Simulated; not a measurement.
Start from `C=C/C(Cl)=N/[SiH3]` and change one atom or group (the configuration at the double bond changes too) to get `[SiH3]/N=C/Cl`.

PBE0-D4/def2-TZVP geometries, multiplicity 1. Each molecule was computed in one conformer, which needn't be the lowest.

```
                                                                                  property  `C=C/C(Cl)=N/[SiH3]`
                                        size of the dipole moment (ωB97M-V/def2-TZVPP) / D                  1.52
                                                   HOMO–LUMO gap (ωB97M-V/def2-TZVPP) / eV                 10.09
                                            zero-point energy (PBE0-D4/def2-TZVP) / kJ/mol                 210.3
ideal-gas entropy at 298 K and 1 bar (rigid rotor, harmonic PBE0-D4/def2-TZVP) / J/(mol·K)                   369
                                            size of the dipole moment (PBE/def2-TZVPP) / D                  1.46
                                                       LUMO energy (B3LYP/def2-TZVPP) / eV                 -2.20
```

**Question.** Give the same properties after the change, and the shifts. (Estimate.)

**Answer.** Computed: 
| property | `[SiH3]/N=C/Cl` | shift |
| --- | --- | --- |
| size of the dipole moment (ωB97M-V/def2-TZVPP) / D | 1.85 | 0.33 |
| HOMO–LUMO gap (ωB97M-V/def2-TZVPP) / eV | 11.33 | 1.24 |
| zero-point energy (PBE0-D4/def2-TZVP) / kJ/mol | 122.4 | -87.9 |
| ideal-gas entropy at 298 K and 1 bar (rigid rotor, harmonic PBE0-D4/def2-TZVP) / J/(mol·K) | 317 | -52 |
| size of the dipole moment (PBE/def2-TZVPP) / D | 1.70 | 0.24 |
| LUMO energy (B3LYP/def2-TZVPP) / eV | -1.39 | 0.81 |

With PBE0 the HOMO falls by 0.24 eV and the LUMO rises by 0.84 eV, so the gap widens by about 1.08 eV. PBE moves the HOMO by -0.21 eV and ωB97M-V by -0.26 eV. The zero-point energy changes by -87.9 kJ/mol with -12 modes. Dipoles are sizes alone; their direction can turn.

Positive LUMOs are unbound, so they and the gaps depend on the basis.

B3LYP here is the variant with VWN-RPA as its local correlation; programs differ in this.

Wall-clock times of runs on species here (8 to 12 atoms): PBE0-D4/def2-TZVPP single point (2 runs), 2.7 to 4.7 s each; B97M-V/def2-TZVPP single point (2 runs), 9 to 14 s each; wB97M-V/def2-TZVPP single point (2 runs), 11 to 17 s each; PBE0-D4/def2-TZVP relaxation (2 runs), 22 to 69 s each; PBE0-D4/def2-TZVP vibrational analysis (2 runs), 90 s to 4.5 min each. They ran on 2 to 4 threads of Arm Neoverse V1 or Arm Neoverse V2. The hosts were shared, and the program was a development build.
